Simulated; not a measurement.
Reaction (redistribution): `[NH2][SbH2]` + `CC(C)[O][Cd][OH]` → `[OH][SbH2]` + `CC(C)[O][Cd][NH2]`

Computed with an electronic-structure code on PBE0-D4/def2-TZVP structures; ΔE is electronic, products minus reactants. CCSD(T)/CBS is the MP2 limit (def2-TZVPP, def2-QZVPP) plus CCSD(T) − MP2 in def2-TZVPP, frozen cores. DFT in def2-TZVPP. Elements past krypton have def2 core potentials. For Cd, Sb outer-core shells are correlated without core-valence functions, which leaves a few kJ/mol of doubt a bond. Each species was taken in one conformer, which may not be the lowest.

`[NH2][SbH2]`:

```xyz
6

N     0.116    1.007    0.288
Sb    0.337   -1.006    0.499
H    -0.361    1.282   -0.560
H    -0.385    1.404    1.073
H    -1.029   -1.539   -0.408
H     1.323   -1.148   -0.891
```

`CC(C)[O][Cd][OH]`:

```xyz
14

C    -1.100   -0.168   -1.778
C    -0.172    0.323   -0.682
C     0.980   -0.644   -0.464
O    -0.949    0.500    0.475
Cd   -0.132    0.755    2.242
O     0.526    1.145    4.046
H    -1.517   -1.142   -1.508
H    -1.927    0.532   -1.909
H    -0.571   -0.265   -2.730
H     0.252    1.289   -1.002
H     1.558   -0.799   -1.380
H     1.676   -0.262    0.294
H     0.600   -1.613   -0.128
H     0.776    0.350    4.523
```

`[OH][SbH2]`:

Cartesian coordinates in Å:
```
O -0.833 0.771 0.415
Sb 0.838 -0.163 -0.064
H -0.626 1.578 0.892
H 0.271 -1.703 0.430
H 0.350 -0.482 -1.675
```

`CC(C)[O][Cd][NH2]`:

Cartesian coordinates in Å:
```
C -1.729 -0.472 -0.261
C -1.021 0.828 0.084
C -0.286 1.393 -1.119
O -0.177 0.683 1.191
Cd 1.366 -0.543 1.111
N 2.931 -1.791 1.025
H -2.239 -0.871 0.618
H -1.003 -1.219 -0.607
H -2.465 -0.336 -1.059
H -1.789 1.559 0.384
H 0.229 2.317 -0.849
H -0.965 1.603 -1.951
H 0.463 0.674 -1.479
H 2.877 -2.516 1.732
H 3.809 -1.308 1.180
```

```
        level  ΔE (eV)
      BLYP-D4    -0.10
HF/def2-QZVPP     0.01
```

(1) What does CCSD(T)/CBS give? (Estimate.)

Largest T1 diagnostic among the species: 0.016.

Results:

(1) The calculation gave: -0.07 eV. The listed levels differ from it by -0.03, 0.08 eV.

Leaving LDA and LC-ωPBE aside and taking each functional with its dispersion term where it has one, the values, not all of them listed here, spread over 0.03 eV, from BLYP-D4 to PBE-QIDH. LDA lies −0.04 eV from PBE without D4. In def2-TZVPP, CCSD(T) changes the Hartree–Fock value by −0.08 eV (the triples alone add −0.02 eV) and MP2 changes it by −0.10 eV.

CCSD(T)/CBS has its own doubt, a few kJ/mol and more with outer-core shells, so smaller differences from it don't rank the levels.

Wall-clock times of runs on species here (5 to 15 atoms): LC-wPBE/def2-TZVPP single point (4 runs), 1.2 to 14 s each on 2 threads, plus one NVIDIA H100 GPU for 2 of the runs; PBE0-D4/def2-TZVPP single point (4 runs), 1.1 to 13 s each on 2 threads, plus one NVIDIA H100 GPU for 2 of the runs; CCSD(T)/def2-TZVPP single point (4 runs), 12 to 15 s each on 2 threads, plus one NVIDIA H100 GPU for 2 of the runs; PBE0-D4/def2-TZVP vibrational analysis (4 runs), 27 s to 2.6 min each on 2 threads, plus one NVIDIA H100 GPU for 2 of the runs. They ran on various AMD EPYC, Arm Neoverse and Intel Xeon processors. The hosts and some GPUs were shared, so the times are rough. The program was a development build.
